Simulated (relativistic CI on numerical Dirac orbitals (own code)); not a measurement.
Energy levels of Fm⁷²⁺

Method of calculation: Dirac-Coulomb-Breit CI, orbitals from a KLI potential per configuration, QED by a radiative potential, unscaled Slater integrals (own radial code, finite nucleus).

Configuration list (outside the closed core [Ne]): 3s2 3p6 3d10, 3s2 3p6 3d9 4s, 3s2 3p6 3d9 4p, 3s2 3p6 3d9 4d, 3s2 3p5 3d10 4s, 3s2 3p6 3d9 4f, 3s2 3p6 3d8 4s2, 3s2 3p5 3d10 4p, 3s2 3p6 3d8 4s 4p, 3s2 3p5 3d10 4d, 3s2 3p6 3d9 5s, 3s2 3p6 3d8 4s 4d, 3s2 3p6 3d8 4p2, 3s2 3p5 3d10 4f, 3s 3p6 3d10 4s, 3s2 3p5 3d9 4s2. Levels of other configurations are missing.

```tsv
No.	Configuration	Term	J	E (10³ cm⁻¹)	%	Next component (%)	jj configuration (%)
1	3s2 3p6 3d10	1S	0	0.0	100		closed (100)
2	3s2 3p6 3d9 4s	3D	3	25942.8	100		3d5/2^5 4s (100)
3	3s2 3p6 3d9 4s	1D	2	25968.3	59	41 3D	3d5/2^5 4s (100)
4	3s2 3p6 3d9 4p	3P°	2	27306.9	49	35 3D°	3d5/2^5 4p1/2 (100)
5	3s2 3p6 3d9 4p	3F°	3	27317.4	45	33 1F°	3d5/2^5 4p1/2 (100)
6	3s2 3p6 3d9 4s	3D	1	28202.7	100		3d3/2^3 3d5/2^6 4s (100)
7	3s2 3p6 3d9 4s	3D	2	28216.5	59	41 1D	3d3/2^3 3d5/2^6 4s (100)
8	3s2 3p6 3d9 4p	3F°	2	29560.5	75	19 1D°	3d3/2^3 3d5/2^6 4p1/2 (100)
9	3s2 3p6 3d9 4p	3D°	1	29609.8	50	32 1P°	3d3/2^3 3d5/2^6 4p1/2 (100)
10	3s2 3p6 3d9 4p	3F°	4	31476.5	100		3d5/2^5 4p3/2 (100)
11	3s2 3p6 3d9 4p	1D°	2	31494.8	47	40 3P°	3d5/2^5 4p3/2 (99)
12	3s2 3p6 3d9 4p	1P°	1	31508.9	60	31 3P°	3d5/2^5 4p3/2 (99)
13	3s2 3p6 3d9 4p	3D°	3	31541.7	71	27 1F°	3d5/2^5 4p3/2 (100)
14	3s2 3p5 3d10 4s	3P°	2	32921.9	99	1 3s2 3p6 3d9 4p 1D°	3p3/2^3 4s (99)
15	3s2 3p5 3d10 4s	1P°	1	32967.5	65	33 3P°	3p3/2^3 4s (99)
16	3s2 3p6 3d9 4d	3P	1	33301.9	46	35 3S	3d5/2^5 4d3/2 (96)
17	3s2 3p6 3d9 4d	3G	4	33376.8	51	40 1G	3d5/2^5 4d3/2 (100)
18	3s2 3p6 3d9 4d	3D	2	33389.3	49	27 3P	3d5/2^5 4d3/2 (98)
19	3s2 3p6 3d9 4d	3F	3	33428.4	49	23 1F	3d5/2^5 4d3/2 (100)
20	3s2 3p6 3d9 4p	3P°	0	33702.0	100		3d3/2^3 3d5/2^6 4p3/2 (100)
21	3s2 3p6 3d9 4p	3F°	3	33753.4	53	40 1F°	3d3/2^3 3d5/2^6 4p3/2 (100)
22	3s2 3p6 3d9 4p	3P°	1	33755.8	51	41 3D°	3d3/2^3 3d5/2^6 4p3/2 (100)
23	3s2 3p6 3d9 4p	3D°	2	33791.9	53	20 1D°	3d3/2^3 3d5/2^6 4p3/2 (100)
24	3s2 3p6 3d9 4d	1P	1	34162.9	56	24 3S	3d5/2^5 4d5/2 (97)
25	3s2 3p6 3d9 4d	3G	5	34185.2	100		3d5/2^5 4d5/2 (100)
26	3s2 3p6 3d9 4d	3D	3	34238.9	61	36 1F	3d5/2^5 4d5/2 (100)
27	3s2 3p6 3d9 4d	1D	2	34255.7	48	43 3P	3d5/2^5 4d5/2 (100)
28	3s2 3p6 3d9 4d	3F	4	34261.7	80	19 1G	3d5/2^5 4d5/2 (100)
29	3s2 3p5 3d10 4p	3D	2	34305.8	49	33 1D	3p3/2^3 4p1/2 (98)
30	3s2 3p5 3d10 4p	3P	1	34313.8	47	28 3S	3p3/2^3 4p1/2 (94)
31	3s2 3p6 3d9 4d	3P	0	34580.2	68	32 1S	3d5/2^5 4d5/2 (92)
32	3s2 3p6 3d9 4d	3G	3	35627.0	82	16 1F	3d3/2^3 3d5/2^6 4d3/2 (100)
33	3s2 3p6 3d9 4d	3D	1	35628.9	54	37 1P	3d3/2^3 3d5/2^6 4d3/2 (100)
34	3s2 3p6 3d9 4d	3F	2	35705.2	66	29 1D	3d3/2^3 3d5/2^6 4d3/2 (100)
35	3s2 3p6 3d9 4f	3P°	0	36040.9	100		3d5/2^5 4f5/2 (100)
36	3s2 3p6 3d9 4d	1S	0	36083.3	67	32 3P	3d3/2^3 3d5/2^6 4d3/2 (91)
37	3s2 3p6 3d9 4f	3P°	1	36088.2	66	34 3D°	3d5/2^5 4f5/2 (96)
38	3s2 3p6 3d9 4f	3H°	5	36123.1	52	44 1H°	3d5/2^5 4f5/2 (100)
39	3s2 3p6 3d9 4f	3D°	2	36149.9	54	27 3F°	3d5/2^5 4f5/2 (99)
40	3s2 3p6 3d9 4f	3F°	3	36186.6	54	18 3G°	3d5/2^5 4f5/2 (99)
41	3s2 3p6 3d9 4f	3G°	4	36195.5	51	27 1G°	3d5/2^5 4f5/2 (100)
42	3s2 3p6 3d9 4f	3H°	6	36363.8	100		3d5/2^5 4f7/2 (100)
43	3s2 3p6 3d9 4f	1D°	2	36384.8	54	29 3P°	3d5/2^5 4f7/2 (99)
44	3s2 3p6 3d9 4d	3P	1	36431.4	51	29 3S	3d3/2^3 3d5/2^6 4d5/2 (100)
45	3s2 3p6 3d9 4f	3F°	4	36442.6	65	32 1G°	3d5/2^5 4f7/2 (100)
46	3s2 3p6 3d9 4f	3G°	5	36461.6	83	16 1H°	3d5/2^5 4f7/2 (100)
47	3s2 3p6 3d9 4d	3G	4	36464.2	49	40 1G	3d3/2^3 3d5/2^6 4d5/2 (100)
48	3s2 3p6 3d9 4f	1F°	3	36470.2	47	45 3D°	3d5/2^5 4f7/2 (99)
49	3s2 3p6 3d9 4d	3D	2	36490.7	50	24 3P	3d3/2^3 3d5/2^6 4d5/2 (100)
50	3s2 3p6 3d9 4d	3F	3	36512.5	50	25 1F	3d3/2^3 3d5/2^6 4d5/2 (100)
51	3s2 3p6 3d9 4f	1P°	1	36720.1	44	36 3D°	3d5/2^5 4f7/2 (93)
52	3s2 3p6 3d9 4f	3H°	4	38379.7	84	13 1G°	3d3/2^3 3d5/2^6 4f5/2 (100)
53	3s2 3p6 3d9 4f	3F°	2	38414.0	51	37 1D°	3d3/2^3 3d5/2^6 4f5/2 (99)
54	3s2 3p5 3d10 4p	3D	3	38451.0	100		3p3/2^3 4p3/2 (100)
55	3s2 3p5 3d10 4p	1P	1	38452.9	56	36 3S	3p3/2^3 4p3/2 (100)
56	3s2 3p6 3d9 4f	3G°	3	38477.5	70	25 1F°	3d3/2^3 3d5/2^6 4f5/2 (100)
57	3s2 3p5 3d10 4p	3P	2	38515.7	67	33 1D	3p3/2^3 4p3/2 (100)
58	3s2 3p6 3d9 4f	3P°	2	38623.2	49	38 3D°	3d3/2^3 3d5/2^6 4f7/2 (99)
59	3s2 3p6 3d9 4f	3H°	5	38658.6	47	40 1H°	3d3/2^3 3d5/2^6 4f7/2 (100)
60	3s2 3p6 3d9 4f	1P°	1	38685.9	56	30 3D°	3d3/2^3 3d5/2^6 4f5/2 (97)
61	3s2 3p6 3d9 4f	3F°	3	38701.8	42	36 3D°	3d3/2^3 3d5/2^6 4f7/2 (100)
62	3s2 3p6 3d9 4f	3G°	4	38717.7	46	28 1G°	3d3/2^3 3d5/2^6 4f7/2 (100)
63	3s2 3p5 3d10 4p	1S	0	38785.7	63	35 3P	3p3/2^3 4p3/2 (98)
64	3s2 3p5 3d10 4d	3P°	0	40309.0	100		3p3/2^3 4d3/2 (100)
65	3s2 3p5 3d10 4d	3P°	1	40359.5	57	38 3D°	3p3/2^3 4d3/2 (100)
66	3s2 3p5 3d10 4d	3F°	3	40361.6	53	40 1F°	3p3/2^3 4d3/2 (100)
67	3s2 3p5 3d10 4d	3D°	2	40404.0	54	19 1D°	3p3/2^3 4d3/2 (100)
68	3s2 3p5 3d10 4d	3F°	4	41174.0	100		3p3/2^3 4d5/2 (100)
69	3s2 3p5 3d10 4d	1D°	2	41202.9	47	42 3P°	3p3/2^3 4d5/2 (100)
70	3s2 3p5 3d10 4d	1P°	1	41203.6	62	26 3P°	3p3/2^3 4d5/2 (100)
```

Energies count from the lowest computed level; ° marks odd parity. Filled j subshells are mostly left out of the jj labels.

The mean weight of the leading LS term, summed over parents, in these 70 levels is 64 %, and that of the leading jj configuration (from the same eigenvectors) 99 %, so jj coupling describes them better and the LS labels are nominal.

At this charge energies of transitions that change n are usually good to better than 1 %, and those within a shell (Δn = 0) to a few per cent.

LS names give the leading component of a level, which can be under half, so a name can repeat, a term be missing and a line seem to break the LS rules.

The calculation behind this took 1.2 s of wall time on one thread (processor not recorded).
